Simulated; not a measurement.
Geometry optimisation, RHF/def2-SVP.

input.yaml

```yaml
crystal:
  periodic: [false, false, false]
  atoms:
    - { symbol: Al, position_ang: [0.022061, 0.227099, 0.144054] }
    - { symbol: C, position_ang: [0.012155, 0.141163, 2.104271] }
    - { symbol: H, position_ang: [-0.937956, -0.237575, 2.492225] }
    - { symbol: H, position_ang: [0.837131, -0.464428, 2.490691] }
    - { symbol: H, position_ang: [0.140468, 1.137928, 2.537304] }
    - { symbol: F, position_ang: [1.426709, 0.187574, -0.709885] }
    - { symbol: F, position_ang: [-1.354311, 0.503654, -0.712029] }
    - { symbol: F, position_ang: [-0.309428, -2.516832, 0.955876] }
    - { symbol: H, position_ang: [-0.267229, -2.138283, 1.782694] }
basis:
  gaussian: { orbitals: def2-SVP }
hamiltonian:
  xc: hf
relax:
  f_tol: 0.03
  max_steps: 50
```

Launched with:

```bash
$ dft run input.yaml --threads 1 --pin off --max-ram 2048MiB --backend cpu --events-out ev --progress --plain --runs-dir out
```

Question: Where does it end, and by what steps?

Answer: The run converged. After 13 steps the energy has fallen by 0.412 eV; H9 moved furthest, 0.69 Å. Joined: Al1–F8 (2.88 → 2.06 Å).

| step | energy less start (eV) | largest force component (eV/Å) | accepted |
| --- | --- | --- | --- |
| 0 | 0.0000 | 0.395 | yes |
| 1 | 0.0500 | 3.970 | no |
| 2 | -0.0529 | 0.972 | yes |
| 3 | -0.1041 | 1.235 | yes |
| 4 | -0.1906 | 1.623 | yes |
| 5 | -0.3308 | 1.221 | yes |
| 6 | -0.3444 | 0.865 | yes |
| 7 | 0.0319 | 3.359 | no |
| 8 | -0.4001 | 0.412 | yes |
| 9 | -0.4073 | 0.138 | yes |
| 10 | -0.4100 | 0.164 | yes |
| 11 | -0.4117 | 0.126 | yes |
| 12 | -0.4120 | 0.036 | yes |
| 13 | -0.4120 | 0.015 | yes |

```xyz
9
Properties=species:S:1:pos:R:3
Al -0.016 -0.074 0.330
C 0.029 0.298 2.244
H -0.901 0.016 2.749
H 0.858 -0.208 2.751
H 0.166 1.369 2.424
F 1.391 -0.119 -0.540
F -1.392 0.219 -0.542
F -0.264 -2.112 0.436
H -0.302 -2.549 1.234
```

Whether the end is a true minimum wasn't checked by a vibrational analysis.

The run took 27 s on 1 thread of Arm Neoverse V1, on a shared host, peak memory 0.17 GiB.
